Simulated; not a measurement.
Born–Oppenheimer molecular dynamics of CH₂BF₂N (7 atoms, charge 0, multiplicity 1). It starts at the highest image of a converged band. Of that band: Neighbouring images differ by up to 2.5 eV, so the band resolves the path poorly. A vibrational analysis at the climbing image gives 2 clearly imaginary modes (2648i, 69i cm⁻¹): a point of higher order, so a lower path passes nearby.

Method: RHF/6-31G* in the program.

| Property | Result |
| --- | --- |
| ensemble | NVE (velocity Verlet) |
| time step | 0.5 fs |
| steps asked | 200 |
| starting velocities drawn for | 300 K |
| seed | 10378 |

First frame:

```xyz
7
Properties=species:S:1:pos:R:3
C -0.924 -0.029 1.059
N 0.024 0.519 0.331
B 0.703 -0.043 -0.806
F 0.443 -1.272 -1.186
F 1.583 0.644 -1.479
H -1.268 -1.037 0.823
H -0.500 1.150 1.212
```

Problem. What does the run give?

Solution. The run went to its last step.

| Property | Result |
| --- | --- |
| steps done | 200 |
| time covered | 100 fs |
| mean temperature over the second half | 2348 K |
| spread of the potential energy over the second half | 76.7 meV per atom |
| mean potential energy of the second half above the start | -189.9 meV per atom |

The conserved energy wandered by up to 5.7 meV per atom (net -0.2 meV per atom), which is poor conservation. The system heated up, since it started high on the potential surface and ran downhill. A run of 0.1 ps of so small a system gives no equilibrium averages. The orbitals stay closed-shell, which can raise the energy where a bond breaks towards radicals; this wasn't checked here.

Problem. What happens to the structure?

Solution. The step under study would form N2–H7 and break C1–H7. These pairs go: N2–H7 1.20 → 1.20 Å, C1–H7 1.26 → 2.44 Å. In the last frame they stand as after the step (other bonds may differ from the relaxed reactants and products). These pairs come and go: their bonding changes 15 times, last at 100 of 100 fs, so the outcome isn't settled. It ends as one piece, CH2BF2N. Pairs count as bonded within 1.25 times the sum of covalent radii (0.12 Å more for H–H). The details hang on the random start.

Problem. How do temperature and energy run in time?

Solution. 
| time (fs) | T (K) | potential energy less start (eV) | conserved less start (meV/atom) |
| --- | --- | --- | --- |
| 0.0 | 300 | 0.000 | 0.00 |
| 5.0 | 124 | 0.114 | 0.08 |
| 10.0 | 683 | -0.244 | 0.53 |
| 15.0 | 4439 | -2.688 | -1.84 |
| 20.0 | 1295 | -0.641 | 0.29 |
| 25.0 | 3294 | -1.962 | -3.88 |
| 30.0 | 2337 | -1.315 | 0.13 |
| 35.0 | 2816 | -1.662 | -5.19 |
| 40.0 | 1924 | -1.049 | 0.11 |
| 45.0 | 2757 | -1.605 | -2.36 |
| 50.0 | 614 | -0.198 | 0.78 |
| 55.0 | 3614 | -2.164 | -3.24 |
| 60.0 | 1647 | -0.869 | 0.20 |
| 65.0 | 3236 | -1.925 | -3.97 |
| 70.0 | 2483 | -1.410 | 0.11 |
| 75.0 | 2359 | -1.361 | -4.28 |
| 80.0 | 2571 | -1.469 | -0.20 |
| 85.0 | 3374 | -2.013 | -3.75 |
| 90.0 | 1505 | -0.775 | 0.51 |
| 95.0 | 3649 | -2.188 | -3.38 |
| 100.0 | 2040 | -1.126 | -0.16 |

Time of the run: 95 s on 1 thread of AMD EPYC 9R45 (Zen 5), on a shared host, peak memory 0.15 GiB.
